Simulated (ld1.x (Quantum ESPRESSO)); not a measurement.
Tm (Z = 69): PAW pseudisation with PBE, scalar-relativistic reference atom.

| Property | Result |
| --- | --- |
| Element | thulium |
| Generator | ld1.x (Quantum ESPRESSO) 7.5 |
| Type | PAW |
| Functional | PBE |
| Relativity | scalar-relativistic |
| Frozen core | [Kr] 4d10 5s2 |
| Valence charge | 21 |
| Reference configuration | 4f12 5p6 5d1 6s2 6p0 |
| Partial waves | 6s (bound): rcut 2.50, rcutus 2.90 bohr; 6s channel at 0.15 Ry: rcut 2.50, rcutus 2.90 bohr; 5p (bound): rcut 2.40, rcutus 2.60 bohr; 6p (bound, empty): rcut 2.40, rcutus 2.60 bohr; 5d (bound): rcut 2.65, rcutus 3.20 bohr; 5d channel at 0.2 Ry: rcut 2.65, rcutus 3.20 bohr; 4f (bound): rcut 0.60, rcutus 0.80 bohr; 4f channel at -0.2 Ry: rcut 0.60, rcutus 0.80 bohr |
| Local potential | all-electron potential smoothed inside 1.65 bohr (lloc = -1) |
| Core correction | a·sin(br)/r model core, default radius (ld1.x builds one for every PAW set, though the input has nlcc=.false.) |
| Augmentation charge | BESSEL, radius 0.45 bohr |

All-electron outer shells of the reference configuration (PBE, scalar-relativistic, ld1.x):

```
shell  level (eV)  outermost node (bohr)  outermost maximum (bohr)
   4d     -178.99                   0.24                      0.50
   5s      -57.66                   0.59                      1.08
   5p      -30.39                   0.63                      1.24
   4f       -9.57                      –                      0.49
   6s       -4.49                   1.46                      3.17
   5d       -1.97                   0.71                      1.87
   6p       -1.34                   1.78                      4.39
```

(1) Does the generator finish with these settings?

## Answers

(1) No. ld1.x (Quantum ESPRESSO) 7.5 stopped with "run_pseudo: Errors in PS-KS equation": the pseudo-atom solver did not find the valence states with the expected number of nodes, which is the usual sign of a ghost state. Before that it printed "Warning: n=1, l=0 expected 0 nodes, found 1".

Timing: the calculation behind this lasted 1.8 s of wall time on one thread (processor not recorded).
